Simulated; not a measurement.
C$_{3}$H$_{8}$BNO, SMILES `BNCOC=C`. Total charge 0; spin multiplicity 1. All single points use the PBE0-D4/def2-TZVP geometry. It is one conformer, not always the lowest.

```xyz
14

B    -0.483    2.149    1.584
N    -0.024    1.670    0.364
C    -0.225    0.357   -0.144
O     1.012   -0.331   -0.128
C     1.006   -1.581   -0.625
C    -0.027   -2.271   -1.100
H    -1.129    1.420    2.279
H    -0.229    3.275    1.893
H     0.535    2.258   -0.235
H    -0.596    0.380   -1.177
H    -0.952   -0.162    0.488
H     2.006   -2.000   -0.594
H     0.145   -3.274   -1.464
H    -1.039   -1.891   -1.141
```

Question: What is the dipole moment at PBE/def2-TZVPP? (Best estimate.)

Answer: The calculation gave: 1.57 D, with components (0.00, -0.11, -1.57) D in this frame, pointing from negative to positive charge.

Question: And with r2SCAN, B3LYP, ωB97M-V? (Best estimate.)

Answer: the program gave: r2SCAN 1.52 D, B3LYP 1.53 D, ωB97M-V 1.54 D.

Question: Give the Mulliken charges with PBE, B3LYP, r2SCAN in def2-TZVPP. (An estimate is asked.)

Answer: The calculation gave: 
```json
{"atom": "B1", "PBE": "-0.13", "B3LYP": "-0.12", "r2SCAN": "-0.05"}
{"atom": "N2", "PBE": "-0.10", "B3LYP": "-0.16", "r2SCAN": "-0.19"}
{"atom": "C3", "PBE": "0.05", "B3LYP": "0.10", "r2SCAN": "0.18"}
{"atom": "O4", "PBE": "-0.19", "B3LYP": "-0.26", "r2SCAN": "-0.26"}
{"atom": "C5", "PBE": "0.03", "B3LYP": "0.06", "r2SCAN": "0.10"}
{"atom": "C6", "PBE": "-0.26", "B3LYP": "-0.28", "r2SCAN": "-0.26"}
{"atom": "H7", "PBE": "-0.01", "B3LYP": "0.01", "r2SCAN": "-0.02"}
{"atom": "H8", "PBE": "0.00", "B3LYP": "0.01", "r2SCAN": "-0.02"}
{"atom": "H9", "PBE": "0.16", "B3LYP": "0.15", "r2SCAN": "0.16"}
{"atom": "H10", "PBE": "0.10", "B3LYP": "0.10", "r2SCAN": "0.07"}
{"atom": "H11", "PBE": "0.09", "B3LYP": "0.10", "r2SCAN": "0.06"}
{"atom": "H12", "PBE": "0.10", "B3LYP": "0.11", "r2SCAN": "0.08"}
{"atom": "H13", "PBE": "0.09", "B3LYP": "0.10", "r2SCAN": "0.08"}
{"atom": "H14", "PBE": "0.07", "B3LYP": "0.09", "r2SCAN": "0.07"}
```

B3LYP here is the variant with VWN-RPA as its local correlation; programs differ in this.

Wall times of runs on this molecule (14 atoms): PBE0-D4/def2-TZVPP single point, 2.5 s; wB97M-V/def2-TZVPP single point, 8.5 s; PBE0-D4/def2-TZVP relaxation, 20 s. They ran on 4 threads of Intel Xeon Platinum 8488C. The hosts were shared with other jobs. The program was a development build.
